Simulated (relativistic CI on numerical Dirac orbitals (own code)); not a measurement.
# One change at a time: Hs XCVIII

Base calculation: Dirac-Coulomb-Breit CI, orbitals from a KLI potential per configuration, model QED (radiative potential, 1s self-energy scaled to tabulated hydrogen-like ionisation energies), unscaled Slater integrals.

Configurations in the expansion (outside the closed core [Ne]): 3s, 3p, 3d, 4s, 4p, 4d, 4f, 5s, 5p, 5d, 5f, 5g, 6s, 6p, 6d. Levels of other configurations are missing.

Variants: (1) Breit term removed. Shifts of the energy above 3s 2S_1/2, in eV, for the lowest level and the first level of each name with at least 55 % of one term (blank where a level changes its place among those of its configuration and J or its character, or is not in the variant):

| Level | Base | Δ(1) |
| --- | --- | --- |
| 3s 2S_1/2 | 0.0 | 0.0 |
| 3p 2P°_1/2 | 294.8 | -18.1 |
| 3p 2P°_3/2 | 2803.1 | +5.8 |
| 3d 2D_3/2 | 3101.0 | +9.6 |
| 3d 2D_5/2 | 3577.0 | +18.5 |
| 4s 2S_1/2 | 8594.7 | +16.8 |
| 4p 2P°_1/2 | 8713.2 | +9.9 |
| 4p 2P°_3/2 | 9735.7 | +18.3 |
| 4d 2D_3/2 | 9848.1 | +20.2 |
| 4d 2D_5/2 | 10053.9 | +23.8 |
| 4f 2F°_5/2 | 10105.5 | +26.2 |
| 4f 2F°_7/2 | 10196.3 | +26.6 |
| 5s 2S_1/2 | 12347.5 | +22.0 |
| 5p 2P°_1/2 | 12405.8 | +18.7 |

At this charge energies of transitions that change n are usually good to better than 1 %, and those within a shell (Δn = 0) to a few per cent.

Ionisation energy from the two ground configurations alone: base 18434 eV; Breit term removed 18461 eV. The NIST ASD value (theoretical) is 18400 eV.

Of two timed runs behind this, the shorter took 0.33 s of wall time and the longer 0.8 s, on one thread (processor not recorded).
